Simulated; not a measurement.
Consider the substitution at a C–C bond: `CC(F)C1=C[SiH2]1` + `[NH2][GaH][OH]` → `CC(F)[O][GaH][NH2]` + `C1=C[SiH2]1`.

Gas-phase electronic energies from the program, PBE0-D4/def2-TZVP geometries. CCSD(T)/CBS adds triple-zeta CCSD(T) − MP2 to the extrapolated MP2 energy (def2 sets, frozen cores). Functionals use def2-TZVPP. For Ga outer-core shells are correlated without core-valence functions, which leaves a few kJ/mol of doubt a bond. Scalar relativity is left out up to krypton. Each species was taken in one conformer, which may not be the lowest.

CCSD(T)/CBS gives +4.0 kcal/mol.

Q: Another level gave +2.4 kcal/mol. Which?
A. HF/def2-TZVPP
B. PBE-D4/def2-TZVPP
C. MP2/def2-TZVPP
D. r2SCAN/def2-TZVPP

A: D. r2SCAN 2.4, PBE-D4 3.7, MP2/def2-TZVPP 4.8, HF/def2-TZVPP 0.9 kcal/mol.

Largest T1 diagnostic among the species: 0.014.

In def2-TZVPP, CCSD(T) changes the Hartree–Fock value by +2.1 kcal/mol (the triples alone add +0.1 kcal/mol) and MP2 changes it by +4.0 kcal/mol.

CCSD(T)/CBS has its own doubt, a few kJ/mol and more with outer-core shells, so smaller differences from it don't rank the levels.

Wall times of runs on species here: PBE0-D4/def2-TZVP vibrational analysis (3 runs), 27 s to 1.9 min each. They ran on 2 threads of AMD EPYC 7R13 or Intel Xeon at 2.7 GHz (where recorded), plus one NVIDIA H100 GPU for one of the runs. Some shared hosts and GPUs; development build.
